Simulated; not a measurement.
Reactions of `N=CSCO`.

Gas-phase electronic energies from the program, PBE0-D4/def2-TZVP geometries. CCSD(T)/CBS is the MP2 limit (def2-TZVPP, def2-QZVPP) plus CCSD(T) − MP2 in def2-TZVPP, frozen cores. This one scheme is used for every species, atoms too. DFT in def2-TZVPP. Open shells (•) are unrestricted, without spin–orbit coupling. Spin–orbit coupling would lower the free atoms: a little for C, O, S. def2 core potentials past Kr. Bonds to Te are less sure, by a few kJ/mol each and by 10 to 20 or more in all where they break to atoms, as the def2 sets lack core-valence functions. Each species was taken in one conformer, which may not be the lowest. Close contacts that the SMILES don't draw, and that count in the energies: Al···S 2.51 Å in `N=CS[CH2][AlH2]`.

```
                                          reaction  CCSD(T)/CBS(def2) (kcal/mol)
                     `N=CSCO` + H₂ → `C=N` + `OCS`                          -3.5
     `N=CSCO` + `[AlH3]` → `N=CS[CH2][AlH2]` + H₂O                         -23.5
`N=CSCO` + `[SiH3][TeH]` → `N=C[Te][SiH3]` + `OCS`                             ?
             `N=CSCO` + `O=CO` → `O=COCO` + `N=CS`                             ?
             `N=CSCO` → 2 C• + 5 H• + N• + O• + S•                         897.0
                     `N=CSCO` + H₂ → `CSC=N` + H₂O                         -26.3
             `N=CSCO` + `C#CS` → `C#CSCO` + `N=CS`                           0.2
```

(1) Fill in the missing values. (Estimate.)

Largest T1 diagnostic: 0.016, for `O=CO`.

## Answers

(1) Computed: `N=CSCO` + `[SiH3][TeH]` → `N=C[Te][SiH3]` + `OCS`: +5.5 kcal/mol; `N=CSCO` + `O=CO` → `O=COCO` + `N=CS`: +2.9 kcal/mol.

Wall times of runs on species here (2 to 11 atoms): PBE0-D4/def2-TZVPP single point (15 runs), 0.05 to 6 s each; PBE0-D4/def2-TZVP relaxation (15 runs), 0.15 to 57 s each; CCSD(T)/def2-TZVPP single point (15 runs), 0.1 s to 2.9 min each; PBE0-D4/def2-TZVP vibrational analysis (12 runs), 0.15 s to 4.2 min each. They ran on 2 to 4 threads of various AMD EPYC, Arm Neoverse and Intel Xeon processors (where recorded). Some hosts were shared, so the times are rough. The program was a development build.
